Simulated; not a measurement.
Reactions of CH8S2Si2 (`CS[SiH2][SiH2]S`).

Program: an electronic-structure code. Geometries: PBE0-D4/def2-TZVP. ΔE: electronic, gas phase. CBS: MP2 limit from def2 TZ/QZ plus the TZ coupled-cluster correction, frozen cores. This one scheme is used for every species, atoms too. No spin–orbit coupling; open shells (•) take unrestricted orbitals. Spin–orbit coupling would lower the free atoms: a little for C, S, Si. Bonds to Se are less sure, by a few kJ/mol each and by 10 to 20 or more in all where they break to atoms, as the def2 sets lack core-valence functions. Scalar relativity is left out up to krypton. One conformer a species, not always the lowest.

(1) Order these by ΔE at CCSD(T)/CBS, lowest first. (Best estimate.)
A. `CS[SiH2][SiH2]S` + H₂ → `[SiH3][SiH2]S` + CH₃SH
B. `CS[SiH2][SiH2]S` + `C[SeH]` → `S[SiH2]C[SeH]` + `CS[SiH3]`
C. `CS[SiH2][SiH2]S` → `CS[SiH3]` + `[SiH]S`
D. `CS[SiH2][SiH2]S` + H₂O → `CS[SiH2]O` + `[SiH3]S`
E. `CS[SiH2][SiH2]S` + CH₃SH → `CS[SiH2]S` + `CS[SiH3]`
F. `CS[SiH2][SiH2]S` → C• + 8 H• + 2 S• + 2 Si•
G. `CS[SiH2][SiH2]S` + ethylene → `C=C[SiH2][SiH2]S` + CH₃SH

Largest T1 diagnostic: 0.016, for `[SiH]S`.

## Answers

(1) D (-88.4 kJ/mol), E (-58.8 kJ/mol), B (+7.1 kJ/mol), A (+44.2 kJ/mol), G (+60.2 kJ/mol), C (+170.7 kJ/mol), F (+4160.9 kJ/mol).

Wall times of runs on species here (2 to 13 atoms): PBE0-D4/def2-TZVP relaxation (14 runs), 0.15 s to 2.5 min each; PBE0-D4/def2-TZVP vibrational analysis (11 runs), 0.15 s to 3 min each. They ran on 2 to 4 threads of various AMD EPYC, Arm Neoverse and Intel Xeon processors (where recorded). Some hosts were shared with other jobs. The program was a development build.
